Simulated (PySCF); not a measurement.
**Electric field gradients and quadrupole coupling constants**

Compound: C4H4F3N2 (charge +1).
SMILES with atom numbers: `[F:1][C:2]([F:3])([F:4])[c:5]1[nH:6][cH:7][cH:8][nH+:9]1` (hydrogens: H10 on N6; H11 on C7; H12 on C8; H13 on N9)

Geometry (GFN2-xTB, Å), atoms numbered from 1 in this order:
```xyz
13
C4H4F3N2 angstrom
F      2.1756    1.4428    0.5441
C      1.8870    0.2480    0.0446
F      2.4523   -0.6920    0.7912
F      2.3945    0.1709   -1.1819
C      0.3798    0.0503    0.0144
N     -0.5328    1.0159   -0.0986
C     -1.7699    0.4538   -0.1035
C     -1.5956   -0.8964    0.0097
N     -0.2570   -1.1194    0.0806
H     -0.3341    2.0107   -0.1583
H     -2.6711    1.0306   -0.1842
H     -2.3204   -1.6869    0.0432
H      0.1872   -2.0278    0.1809
```

Field gradients from the PBE0/pcSseg-1 density (PySCF, non-relativistic), principal values in atomic units, ordered |Vxx| ≤ |Vyy| ≤ |Vzz|:

| atom | Vxx | Vyy | Vzz |
| --- | --- | --- | --- |
| N6 | 0.1153 | 0.2789 | -0.3942 |
| N9 | 0.1170 | 0.2798 | -0.3968 |

**Question.** Find the asymmetry η = (Vxx − Vyy)/Vzz and the couplings χ = eQV/h (234.96 MHz × Q in barn × V in au), with Q(14N) = 0.02044 b.

**Answer.** 
| atom | environment | nucleus | η | χzz (MHz) | χxx (MHz) | χyy (MHz) |
| --- | --- | --- | --- | --- | --- | --- |
| N6 | nitrogen bonded to 2 C and H | 14N | 0.42 | -1.893 | 0.554 | 1.340 |
| N9 | nitrogen bonded to 2 C and H | 14N | 0.41 | -1.906 | 0.562 | 1.344 |

The tensor is traceless: Vxx + Vyy + Vzz = 0.

**Question.** What is Vzz at N6 in SI units (1 au = 9.71736 × 10²¹ V/m²)?

**Answer.** -0.3942 au = -3.830 × 10²¹ V/m².

**Question.** And the gradient at the other heavy atoms, for which no coupling is worked out here?

**Answer.** 
```json
{"atom": "F1", "environment": "fluorine of a CF3 group", "Vzz (au)": "2.978", "η": "0.04"}
{"atom": "C2", "environment": "CF3 carbon", "Vzz (au)": "-0.233", "η": "0.06"}
{"atom": "F3", "environment": "fluorine of a CF3 group", "Vzz (au)": "2.981", "η": "0.04"}
{"atom": "F4", "environment": "fluorine of a CF3 group", "Vzz (au)": "3.010", "η": "0.02"}
{"atom": "C5", "environment": "substituted aromatic carbon", "Vzz (au)": "-0.131", "η": "0.34"}
{"atom": "C7", "environment": "aromatic CH next to a ring nitrogen", "Vzz (au)": "-0.315", "η": "0.13"}
{"atom": "C8", "environment": "aromatic CH next to a ring nitrogen", "Vzz (au)": "-0.316", "η": "0.13"}
```

Were the hydrogens deuterons (Q(2H) = 0.00286 b), χzz would run from 219 kHz (H12 and H11) to 245 kHz (H13 and H10).

Isolated species at its GFN2-xTB geometry, gas phase. GFN2-xTB bond lengths can be off by several hundredths of an ångström, more for odd bonds, and the gradients follow them. A larger basis could move these couplings by a tenth or more.

Timing: the PBE0/pcSseg-1 NMR shielding run behind this (13 atoms in its input) needed 22 s on one thread (processor not recorded).
